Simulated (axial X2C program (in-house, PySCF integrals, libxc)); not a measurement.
**NhBr: cheaper levels and CCSD(T), 2c**

Calculated with an in-house all-electron X2C program for linear molecules (integrals from PySCF). Two-component (2c) means X2C with spin–orbit coupling and atomic mean-field two-electron Coulomb and Gaunt terms. Basis: Nh dyall-cv3z [14s16p11d8f1g], Br dyall-cv3z [8s9p6d4f1g] (cores contracted in-house); Gaussian nuclei, density fitting, unrestricted open shells. Masses: Nh 286 u (mass number), Br 78.918 u.

State: Ω = 0 (closed shell); fragments Nh + Br.

```tsv
level	Re (Å)	ωe (cm⁻¹)	De (eV)
PBE0	2.681	178.5	2.19
HF	2.704	172.6	0.674
MP2	2.679	187.0	2.18
CCSD	2.698	179.6	1.88
PBEsol	2.675	178.4	2.66
```

Correlated methods: 20 electrons correlated (number of frozen shells: Nh 6 s, 5 p, 3 d, 2 f; Br 3 s, 2 p, 1 d), 264 virtual spin orbitals or spinors in MP2, 110 natural virtuals in coupled cluster.

CCSD(T), same Hamiltonian and basis:

Re = 2.697 Å, ωe = 180.6 cm⁻¹; T1 = 0.010 (Lee–Taylor normalisation).

Question: Give the differences from CCSD(T) in the columns below.

Answer: 

```
 level  ΔRe (Å)  Δωe (cm⁻¹)
  PBE0   -0.016        -2.1
    HF    0.007        -8.0
   MP2   -0.018         6.4
  CCSD    0.001        -1.0
PBEsol   -0.022        -2.2
```

The state is one determinant whose occupation by symmetry is held fixed; it was picked as the lowest of a PBE0 search that is not exhaustive. Closed shells are restricted here (equal orbitals for both partners); the stretched side of such a curve lies too high. De is counted from the lowest determinant-based energies of the atoms at the same level, without counterpoise correction. De is not given where an atomic determinant may have missed its ground term or J level, or where the truncated virtual space spoils (T). Coupled cluster ran in a truncated set of natural virtual spinors; the MP2 energy of the rest was added. (T) has no such correction and the atoms are truncated less, which lowers De at CCSD(T) by a hundredth of an eV or more. Without a current term, density functionals place determinants with orbital angular momentum somewhat too high.

Run times: 5 timed runs behind this (inputs of 2 atoms) took 4.2 s to 2.3 min of wall time each (median 12 s), on one thread of Arm Neoverse V2. The hosts were shared, so the times are rough.
